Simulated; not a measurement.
Values are calculated unless marked as measured or tabulated.
Ionisation ladder of nobelium, from No LXXXIX to No CII. Each ion is in the ground configuration listed by NIST, and IE = E(next ion) - E(this ion), with E = 0 for the bare nucleus. Level of theory: scalar-relativistic Kohn-Sham, PBEsol, spin-polarised, spherical densities, finite nucleus; open shells are filled with parallel spins first (spin-orbit coupling, left out, can overturn this in heavy ions); Fermi nuclear charge, rms radius 5.9 fm (estimated from 0.836 A^(1/3) + 0.57 fm) (a radial shooting solver on a logarithmic mesh with Libxc functionals).

species    configuration  E (hartree)  IE, Delta-SCF (eV)  -e(HOMO) (eV)     HOMO  <r> HOMO (bohr)  IE, NIST (eV)    kind  error (eV)
No LXXXIX   [Ne] 3s2 3p2  -25266.9743             13634.6        13551.5    3p up            0.122          15000  theory     -1365.4
No XC       [Ne] 3s2 3p1  -24765.9133             13815.2        13733.8    3p up            0.122          15200  theory     -1384.8
No XCI          [Ne] 3s2  -24258.2156             15691.0        15612.0       3s            0.118          15600  theory       +91.0
No XCII         [Ne] 3s1  -23681.5821             15899.4        15819.1    3s up            0.118          15800  theory       +99.4
No XCIII            [Ne]  -23097.2894               33287          33062       2p           0.0461          31700  theory     +1587.3
No XCIV     [He] 2s2 2p5  -21874.0041               33778          33554  2p down           0.0459          32200  theory     +1577.7
No XCV      [He] 2s2 2p4  -20632.6950               34258          34040  2p down           0.0457          32700  theory     +1558.3
No XCVI     [He] 2s2 2p3  -19373.7252               34907          34672    2p up           0.0454          33200  theory     +1706.7
No XCVII    [He] 2s2 2p2  -18090.9291               35408          35175    2p up           0.0452          40500  theory     -5091.7
No XCVIII   [He] 2s2 2p1  -16789.6993               35900          35671    2p up           0.0450          41200  theory     -5300.3
No XCIX         [He] 2s2  -15470.4097               42210          42015       2s           0.0472          42100  theory      +110.1
No C            [He] 2s1  -13919.2157               42746          42543    2s up           0.0471          42632  theory      +114.3
No CI               [He]  -12348.3194              166865         166038       1s           0.0116         166050  theory      +814.7
No CII               1s1   -6216.1557              169150         168317    1s up           0.0115         168804  theory      +346.2

Reference values: NIST Atomic Spectra Database (exp. = measured, semi-emp. = semi-empirical, theory = theoretical value adopted there). The ionisation energy per charge of the ion left behind rises most, in proportion, at No CI ([He]), from 427.46 to 1652.1 eV. Open shells are spherical and high-spin; term and fine-structure splittings are not resolved. Spin-orbit splitting is averaged out at the scalar-relativistic level.

Timing: 14 timed runs behind this needed 0.03 to 0.12 s of wall time each (median 0.08 s), on one thread (processor not recorded).
